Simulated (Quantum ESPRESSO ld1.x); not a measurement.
Ra, configuration [Rn] 7s1 6d1 (not the ground configuration). All-electron calculation, scalar-relativistic Kohn-Sham, LDA (Slater exchange, Perdew-Wang correlation), spin-polarised, spherical densities, point nucleus; open shells are filled with parallel spins first. Program: ld1.x of Quantum ESPRESSO 7.5.

Normalised radial functions P(r) = r R(r), r in bohr:

| r | 6s up | 6p down |
|---|---|---|
| 0.0007949 | 0.0462 | 0.0011 |
| 0.001106 | 0.0575 | 0.0019 |
| 0.001523 | 0.0701 | 0.0032 |
| 0.002118 | 0.0844 | 0.0054 |
| 0.002946 | 0.0986 | 0.0091 |
| 0.004098 | 0.1103 | 0.0152 |
| 0.005643 | 0.1150 | 0.0248 |
| 0.007849 | 0.1067 | 0.0400 |
| 0.01092 | 0.0772 | 0.0622 |
| 0.01519 | 0.0204 | 0.0913 |
| 0.02091 | -0.0581 | 0.1215 |
| 0.02909 | -0.1403 | 0.1411 |
| 0.04046 | -0.1733 | 0.1238 |
| 0.05628 | -0.0968 | 0.0433 |
| 0.07751 | 0.0830 | -0.0876 |
| 0.1078 | 0.2391 | -0.1918 |
| 0.15 | 0.1428 | -0.1261 |
| 0.2086 | -0.1959 | 0.1223 |
| 0.2873 | -0.3324 | 0.2781 |
| 0.3996 | 0.0555 | 0.0602 |
| 0.5558 | 0.4940 | -0.3412 |
| 0.7731 | 0.2268 | -0.3468 |
| 1.075 | -0.5424 | 0.1829 |
| 1.481 | -0.9289 | 0.7022 |
| 2.06 | -0.6942 | 0.7814 |
| 2.865 | -0.2813 | 0.4872 |
| 3.986 | -0.0606 | 0.1822 |
| 5.489 | -0.0066 | 0.0413 |
| 7.634 | -0.0002 | 0.0045 |
| 10.62 | 0.0000 | 0.0002 |
| 14.77 | 0.0000 | 0.0000 |

6s up: eigenvalue -34.656 eV, 5 radial nodes at r = 0.0166, 0.0678, 0.174, 0.387, 0.857 bohr, <r> = 1.67 bohr, 90 % of the charge inside 2.39 bohr. 6p down: eigenvalue -16.012 eV, 4 radial nodes at r = 0.0631, 0.180, 0.419, 0.978 bohr, <r> = 2.09 bohr, 90 % of the charge inside 3.04 bohr.

Timing: the run behind this took 1.4 s of wall time on one thread (processor not recorded).
